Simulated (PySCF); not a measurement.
Question: Write Cartesian coordinates for `[AlH2-]([C](F)(F)F)[AsH3+]` as optimised with PBE0-D3(BJ)/def2-SVP.

Answer: 
```xyz
11
CH5AlAsF3 angstrom
F     -0.971   -1.563   -0.696
C     -1.579   -0.540   -0.024
F     -2.854   -0.528   -0.451
F     -1.615   -0.945    1.268
Al    -0.548    1.195   -0.297
As     1.672   -0.084    0.174
H     -0.308    1.605   -1.817
H     -0.574    2.249    0.894
H      1.689   -0.997    1.372
H      2.970    0.643    0.427
H      2.155   -1.061   -0.864
```

Orientation and origin are arbitrary. Atoms count from 1 in this order. The C–F distances run from 1.344 Å (C2–F3, drawn single) to 1.367 Å (F1–C2, drawn single), a spread of 0.023 Å. Al5 (aluminium bonded to As, C and 2 H) has angles from 89.4° to 123.1°. As6 (arsenic bonded to Al and 3 H) is distorted tetrahedral (angles from 98.6° to 121.8°).

Bonds between heavy atoms (Å): F1–C2 1.367, C2–F3 1.344, C2–F4 1.354, C2–Al5 2.036, Al5–As6 2.606.

Method: PBE0-D3(BJ)/def2-SVP geometry optimisation, gas phase (PySCF 2.14.0).

Point group: C1 (no symmetry element, even within 0.4 Å). No PBE0-D3(BJ)/def2-SVP frequencies stand behind this structure, so it isn't proved a minimum.

On Arm Neoverse N1, one thread, on a shared host, this took 3.1 min and 0.55 GiB of memory at its peak. That covers the optimisation of the geometry.
